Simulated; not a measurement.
`CC(S)BO` + `CNCO` → `OBNCO` + `CC(C)S`  (formal exchange of groups at a B–C bond)

Computed with an electronic-structure code on PBE0-D4/def2-TZVP structures; ΔE is electronic, products minus reactants. CCSD(T)/CBS is the MP2 limit (def2-TZVPP, def2-QZVPP) plus CCSD(T) − MP2 in def2-TZVPP, frozen cores. This one scheme is used for every species. DFT in def2-TZVPP. B3LYP here is the variant with VWN-RPA as its local correlation; programs differ in this. One conformer a species, not always the lowest.

```tsv
level	ΔE (kcal/mol)
B3LYP-D4	-35.6
ωB97M-V	-35.7
```

Question: What does CCSD(T)/CBS give? (An estimate is asked.)

Answer: the program gave: -35.9 kcal/mol. The listed levels differ from it by 0.3, 0.2 kcal/mol.

Largest T1 diagnostic among the species: 0.012.

From PBE to PBE0 (25 % exact exchange), in def2-TZVPP and without D4, ΔE moves by −0.8 kcal/mol.

CCSD(T)/CBS has its own doubt, a few kJ/mol and more with outer-core shells, so smaller differences from it don't rank the levels.

Wall-clock times of runs on species here: PBE0-D4/def2-TZVP vibrational analysis (2 runs), 93 s to 2.4 min each. They ran on 2 to 4 threads of Arm Neoverse V1 (where recorded). Some shared hosts; development build.
